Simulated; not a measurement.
Someone proposes this structure and relaxes it. Si(Me)(OMe)3, start shape: trigonal monopyramidal, O at the apex.

```xyz
20

C     -0.8785    -2.8265    -0.1403
O     -1.2064    -1.6456    -0.8194
Si    -0.3937    -0.2379    -0.8194
C     -1.3486     1.4161    -0.8194
O      1.2307    -0.2379    -0.8194
C      2.0918     0.8502    -0.6318
O     -0.3937    -0.2379     0.8053
C      0.1405     0.7301     1.6649
H      0.1143    -3.1756    -0.4352
H     -0.8901    -2.6670     0.9421
H     -1.6264    -3.5769    -0.4080
H     -1.7499     1.6441    -1.8038
H     -0.7093     2.2460    -0.5316
H     -2.1864     1.3964    -0.1271
H      1.8876     1.6334    -1.3641
H      3.1137     0.4889    -0.7581
H      1.9746     1.2657     0.3724
H      1.2029     0.8694     1.4717
H     -0.0019     0.3806     2.6878
H     -0.3712     1.6846     1.5331
```
Charge 0, spin multiplicity 1.

Calculation: B3LYP (VWN5)/def2-SVP, restricted.

After 46 energy evaluations the energy has fallen by 64.7 kcal/mol and the intended bonds are there, in a shape that is tetrahedral. The end point (C1): minimum.

Final geometry:
```xyz
20

C     -0.6735    -2.5623    -0.4301
O     -0.9096    -1.2376    -0.8586
Si    -0.3907     0.1370    -0.0964
C     -1.2771     1.5622    -0.9035
O      1.2663     0.3070    -0.1718
C      2.0462     0.4995    -1.3274
O     -0.7272    -0.0321     1.5156
C     -0.1031     0.5932     2.6130
H      0.3940    -2.8373    -0.5187
H     -0.9792    -2.7094     0.6208
H     -1.2583    -3.2478    -1.0645
H     -1.0873     1.5899    -1.9889
H     -0.9527     2.5248    -0.4756
H     -2.3649     1.4694    -0.7562
H      1.8896    -0.3022    -2.0732
H      3.1115     0.4968    -1.0441
H      1.8307     1.4678    -1.8190
H      0.9900     0.6676     2.4769
H     -0.3030     0.0016     3.5218
H     -0.5018     1.6120     2.7795
```

Bonds are judged by distance (1.2 times the sum of covalent radii, 1.32 for bridging hydrogen, 1.5 where pieces are held stiffly; atoms across a flat four-ring of two O, N, S or halogen bridges, and doubly bridged s-block atoms, are not joined).
